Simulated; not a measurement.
Po V, configuration [Hg].

All-electron calculation, Dirac Kohn-Sham, PBE, spin-unpolarised, spherical densities, point nucleus. Program: a radial shooting solver on a logarithmic mesh with Libxc functionals.

Energy parts (Ry):
total: -44489.0889
kinetic: 52295.3920
electron-nucleus: -112780.1989
Hartree: 16807.5518
exchange-correlation: -811.8338

Orbitals (lengths in bohr, moments of r in powers of bohr; r(90%) holds 90 % of the orbital's charge):
orbital,occ.,eigenvalue (Ry),<r^4>,<r>,r(90%),small-component weight
1s1/2,2,-6846.837,3.131e-07,0.01553,0.0285,1.03e-01
2s1/2,2,-1237.023,0.00004441,0.06464,0.102,2.40e-02
2p1/2,2,-1188.960,0.00002605,0.05291,0.0887,2.40e-02
2p3/2,4,-1008.368,0.00004326,0.06208,0.101,2.10e-02
3s1/2,2,-302.4608,0.001597,0.1681,0.248,8.09e-03
3p1/2,2,-280.7672,0.001378,0.1587,0.239,8.04e-03
3p3/2,4,-240.1913,0.002000,0.1754,0.263,7.15e-03
3d3/2,4,-204.8616,0.001301,0.1521,0.237,7.04e-03
3d5/2,6,-196.2965,0.001452,0.1571,0.243,6.80e-03
4s1/2,2,-72.65032,0.03440,0.3698,0.530,2.82e-03
4p1/2,2,-63.18140,0.03603,0.3704,0.538,2.72e-03
4p3/2,4,-53.11444,0.05122,0.4052,0.587,2.38e-03
4d3/2,4,-37.76974,0.05784,0.4079,0.607,2.17e-03
4d5/2,6,-35.89181,0.06412,0.4189,0.623,2.09e-03
4f5/2,6,-15.93695,0.08900,0.4260,0.672,1.73e-03
5s1/2,2,-15.58885,0.7689,0.8096,1.15,7.90e-04
4f7/2,8,-15.49744,0.09402,0.4320,0.681,1.70e-03
5p1/2,2,-12.25705,1.007,0.8587,1.23,7.02e-04
5p3/2,4,-10.25836,1.483,0.9452,1.36,5.93e-04
5d3/2,4,-5.55117,3.470,1.136,1.69,4.10e-04
5d5/2,6,-5.29209,3.932,1.172,1.74,3.87e-04
6s1/2,2,-3.95495,22.28,1.885,2.68,1.65e-04

The highest occupied level is 6s1/2 at -53.810 eV. The density falls to 0.001 e/bohr^3 at r = 3.28 bohr. Summed over all electrons, <r^2> = 37.41 bohr^2, which gives a Langevin (diamagnetic) susceptibility term of -29.6 x 10^-6 cm^3/mol. For comparison, the ionisation energy in NIST's Atomic Spectra Database is 57 eV (theoretical). In exact Kohn-Sham theory the highest level is minus the ionisation energy, but local and semilocal functionals leave it too shallow, through self-interaction and a potential that decays too fast; potentials with the right tail come closer.

Time and hardware: the run behind this took 0.19 s on one thread (processor not recorded).
